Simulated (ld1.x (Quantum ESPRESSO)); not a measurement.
**LDA (PZ) ultrasoft dataset for titanium (Ti), scalar-relativistic all-electron reference.**

| Item | Value |
| --- | --- |
| Element | Ti (Z = 22) |
| Generator | ld1.x (Quantum ESPRESSO) 7.5 |
| Type | ultrasoft |
| Functional | LDA (PZ) |
| Relativity | scalar-relativistic |
| Frozen core | [Ne] 3s2 |
| Valence charge | 10 |
| Reference configuration | 3p6 3d1 4s0 4p0 (charge +3) |
| Partial waves | 4s (bound, empty): rcut 1.85, rcutus 2.30 bohr; 4s channel at 1.1 Ry: rcut 1.85, rcutus 2.30 bohr; 3p (bound): rcut 1.75, rcutus 2.15 bohr; 4p (bound, empty): rcut 1.75, rcutus 2.15 bohr; 3d (bound): rcut 1.75, rcutus 2.05 bohr; 3d channel at -1.35 Ry: rcut 1.75, rcutus 2.05 bohr |
| Local potential | all-electron potential smoothed inside 2.15 bohr (lloc = -2) |
| Core correction | none |
| Augmentation charge | PSQ, radius 1.50 bohr |

All-electron outer shells of the reference configuration (LDA (PZ), scalar-relativistic, ld1.x):

| shell | level (eV) | outermost node (bohr) | outermost maximum (bohr) |
| --- | --- | --- | --- |
| 3s | -94.74 | 0.40 | 0.87 |
| 3p | -70.92 | 0.37 | 0.89 |
| 3d | -34.93 | – | 0.91 |
| 4s | -26.31 | 1.20 | 2.36 |
| 4p | -20.69 | 1.29 | 2.67 |

Q: Does the generator finish with these settings?

A: Yes, a potential is produced and its reference levels are reproduced.

Q: Estimate the cutoffs (Ry, on a coarse ladder) from which the occupation-weighted sum of valence levels, in a spherical-Bessel basis at the reference potential, stays within 10 and 1 mRy of its value at 400 Ry.

A: 21 Ry and 35 Ry.

Q: What does a ghost test show?

A: No extra level below or beside the all-electron valence levels (s, p, d, f tested).

Q: Is the overlap operator S = 1 + Σ q|β⟩⟨β| positive definite (Bessel basis up to 400 Ry)?

A: Yes: its lowest eigenvalue is 0.26 (d channel).

Q: Which valence shell sets the plane-wave cutoff?

A: 3d: its level needs 30 Ry to come within 1 mRy, against 18 Ry for 3p.

Test run stopped at test 1 of 9 (negative rho).

The run behind this took 0.94 s on one thread (processor not recorded).
